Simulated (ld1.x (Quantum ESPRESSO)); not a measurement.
# PW91 RRKJ dataset for Ge (Z = 32), fully relativistic all-electron reference.

```json
{
  "Element": "germanium",
  "Generator": "ld1.x (Quantum ESPRESSO) 7.5",
  "Type": "norm-conserving RRKJ (Kleinman–Bylander form)",
  "Functional": "PW91",
  "Relativity": "fully relativistic",
  "Frozen core": "[Ne]",
  "Valence charge": "22",
  "Reference configuration": "3s2 3p6 3d10 4s2 4p2",
  "Partial waves": "3p (bound): rc 0.55 bohr; 3d (bound): rc 0.85 bohr; 3s (bound): rc 0.70 bohr",
  "Local potential": "the s channel",
  "Core correction": "none",
  "rho0": "0.01"
}
```

Open shells are filled in proportion to 2j + 1 (rel_dist='average').

Occupied shells without a wave of their own: 4p, 4s. They enter only through the test configuration that unscreens the potential.

Calculated quality:

| Quantity | Value |
| --- | --- |
| Largest excitation error | -436 meV (all-electron minus pseudo) for 3s2 3p6 3d10 4s1 4p0, out of 7 test configurations |

A Bessel basis up to 400 Ry misses an occupied level by 0.22 Ry, so cutoffs and ghosts were not judged.

Generation and tests took about 11 s on one core of a shared server CPU.
